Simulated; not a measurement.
Reaction (hydrogenolysis of a C–N bond): `N/C=C/[SiH2]Cl` + H₂ → `C=C[SiH2]Cl` + NH₃

Isolated molecules relaxed with PBE0-D4/def2-TZVP; ΔE leaves out vibrations. CCSD(T)/CBS adds triple-zeta CCSD(T) − MP2 to the extrapolated MP2 energy (def2 sets, frozen cores). This one scheme is used for every species. Functionals use def2-TZVPP. One conformer a species, not always the lowest.

```json
{"species": "`N/C=C/[SiH2]Cl`", "ωB97M-V energy (Eh)": "-884.27941"}
{"species": "H₂", "ωB97M-V energy (Eh)": "-1.16132"}
{"species": "`C=C[SiH2]Cl`", "ωB97M-V energy (Eh)": "-828.90441"}
{"species": "NH₃", "ωB97M-V energy (Eh)": "-56.55141"}
```

Problem. Work out ΔE.

Solution. ΔE = (-828.90441) + (-56.55141) − (-884.27941) − (-1.16132) = -0.01509 Eh = -39.6 kJ/mol. CCSD(T)/CBS gives -47.8 kJ/mol.

Largest T1 diagnostic among the species: 0.011.

From PBE to PBE0 (25 % exact exchange), in def2-TZVPP and without D4, ΔE moves by −5.8 kJ/mol. The D4 term adds +6.1 kJ/mol with B3LYP and +3.4 kJ/mol with PBE0; it sums over pairs of atoms, weighted by their polarisabilities, and B3LYP, whose exchange is more repulsive, gets the larger term.

B3LYP here is the variant with VWN-RPA as its local correlation; programs differ in this.

Wall times of runs on species here (2 to 11 atoms): B97M-V/def2-TZVPP single point (3 runs), 0.15 to 13 s each on 2 threads; CCSD(T)/def2-TZVPP single point (4 runs), 0.1 s to 2.1 min each on 2 to 4 threads. They ran on AMD EPYC 7R13 or Arm Neoverse V2 (where recorded). Some hosts were shared, so the times are rough. The program was a development build.
